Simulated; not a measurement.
Results of a calculation; reference values are marked as such.
La4+, 53 electrons, occupied as [Kr] 4d10 5s2 5p5.

Level of theory: Dirac Kohn-Sham, PBE, spin-unpolarised, spherical densities, finite nucleus; open shells fill j = l - 1/2 first; Fermi nuclear charge, rms radius 4.855 fm (a radial shooting solver on a logarithmic mesh with Libxc functionals).

Energy parts (hartree):
total: -8493.9813
kinetic: 9089.5178
electron-nucleus: -20591.5028
Hartree: 3210.7585
exchange-correlation: -202.7548

Orbitals (lengths in bohr, moments of r in powers of bohr):
[
 {"orbital": "1s1/2", "occ.": "2", "eigenvalue (hartree)": "-1424.181", "<r^2>": "0.0008538", "<1/r>": "62.01"},
 {"orbital": "2s1/2", "occ.": "2", "eigenvalue (hartree)": "-227.8108", "<r^2>": "0.01356", "<1/r>": "14.59"},
 {"orbital": "2p1/2", "occ.": "2", "eigenvalue (hartree)": "-214.9375", "<r^2>": "0.009960", "<1/r>": "14.57"},
 {"orbital": "2p3/2", "occ.": "4", "eigenvalue (hartree)": "-199.7554", "<r^2>": "0.01123", "<1/r>": "13.25"},
 {"orbital": "3s1/2", "occ.": "2", "eigenvalue (hartree)": "-49.82614", "<r^2>": "0.09283", "<1/r>": "5.254"},
 {"orbital": "3p1/2", "occ.": "2", "eigenvalue (hartree)": "-44.39732", "<r^2>": "0.08768", "<1/r>": "5.166"},
 {"orbital": "3p3/2", "occ.": "4", "eigenvalue (hartree)": "-41.43790", "<r^2>": "0.09530", "<1/r>": "4.838"},
 {"orbital": "3d3/2", "occ.": "4", "eigenvalue (hartree)": "-31.92753", "<r^2>": "0.07844", "<1/r>": "4.700"},
 {"orbital": "3d5/2", "occ.": "6", "eigenvalue (hartree)": "-31.29437", "<r^2>": "0.08061", "<1/r>": "4.617"},
 {"orbital": "4s1/2", "occ.": "2", "eigenvalue (hartree)": "-11.16489", "<r^2>": "0.4823", "<1/r>": "2.172"},
 {"orbital": "4p1/2", "occ.": "2", "eigenvalue (hartree)": "-9.16604", "<r^2>": "0.5167", "<1/r>": "2.069"},
 {"orbital": "4p3/2", "occ.": "4", "eigenvalue (hartree)": "-8.53550", "<r^2>": "0.5584", "<1/r>": "1.962"},
 {"orbital": "4d3/2", "occ.": "4", "eigenvalue (hartree)": "-5.25669", "<r^2>": "0.6698", "<1/r>": "1.745"},
 {"orbital": "4d5/2", "occ.": "6", "eigenvalue (hartree)": "-5.14693", "<r^2>": "0.6865", "<1/r>": "1.718"},
 {"orbital": "4f5/2", "occ.": "0", "eigenvalue (hartree)": "-1.51148", "<r^2>": "1.419", "<1/r>": "1.210"},
 {"orbital": "4f7/2", "occ.": "0", "eigenvalue (hartree)": "-1.50028", "<r^2>": "1.439", "<1/r>": "1.202"},
 {"orbital": "5s1/2", "occ.": "2", "eigenvalue (hartree)": "-2.73429", "<r^2>": "2.567", "<1/r>": "0.8776"},
 {"orbital": "5p1/2", "occ.": "2", "eigenvalue (hartree)": "-2.16455", "<r^2>": "3.110", "<1/r>": "0.7909"},
 {"orbital": "5p3/2", "occ.": "3", "eigenvalue (hartree)": "-2.06019", "<r^2>": "3.347", "<1/r>": "0.7568"},
 {"orbital": "6s1/2", "occ.": "0", "eigenvalue (hartree)": "-1.04836", "<r^2>": "11.17", "<1/r>": "0.4111"}
]

The highest occupied level is 5p3/2 at -56.061 eV. Summed over all electrons, <r^2> = 34.06 bohr^2, which gives a Langevin (diamagnetic) susceptibility term of -27 x 10^-6 cm^3/mol. The electron density at the nucleus is 3.517e+05 e/bohr^3. For comparison, the ionisation energy in NIST's Atomic Spectra Database is 62 eV (semi-empirical). In exact Kohn-Sham theory the highest level is minus the ionisation energy, but local and semilocal functionals leave it too shallow, through self-interaction and a potential that decays too fast; potentials with the right tail come closer. The density falls to 0.001 e/bohr^3 at r = 3.35 bohr.

Beside tabulated values, note that spin-unpolarised runs miss the spin-polarisation part of the exchange energy of open shells.

Cost: the run behind this took 0.12 s of wall time on one thread of Arm Neoverse V2. The host was shared, so the time is rough.
